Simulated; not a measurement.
Reactions of CBr3Cl (`ClC(Br)(Br)Br`).

Computed with an electronic-structure code on PBE0-D4/def2-TZVP structures; ΔE is electronic, products minus reactants. CCSD(T)/CBS is the MP2 limit (def2-TZVPP, def2-QZVPP) plus CCSD(T) − MP2 in def2-TZVPP, frozen cores. This one scheme is used for every species, atoms too. Open shells (•) are unrestricted, without spin–orbit coupling. Spin–orbit coupling would lower the free atoms: a little for C, Cl; clearly for Br. Bonds to Br are less sure, by a few kJ/mol each and by 10 to 20 or more in all where they break to atoms, as the def2 sets lack core-valence functions. Scalar relativity is left out up to krypton.

Problem. Order these by ΔE at CCSD(T)/CBS, lowest first. (Estimate.)
A. `ClC(Br)(Br)Br` + H₂ → `ClC(Br)Br` + HBr
B. `ClC(Br)(Br)Br` → 3 Br• + C• + Cl•
C. `ClC(Br)(Br)Br` + H–F → `FC(Br)(Br)Br` + HCl

Solution. A (-26.5 kcal/mol), C (+0.1 kcal/mol), B (+282.2 kcal/mol).

Largest T1 diagnostic: 0.009, for C•.

Wall-clock times of runs on species here: MP2/def2-QZVPP single point (3 runs), 5.5 to 20 s each. They ran on 2 to 4 threads of various AMD EPYC and Arm Neoverse processors, plus one NVIDIA H100 GPU for one of the runs. Shared hosts and GPUs; development build.
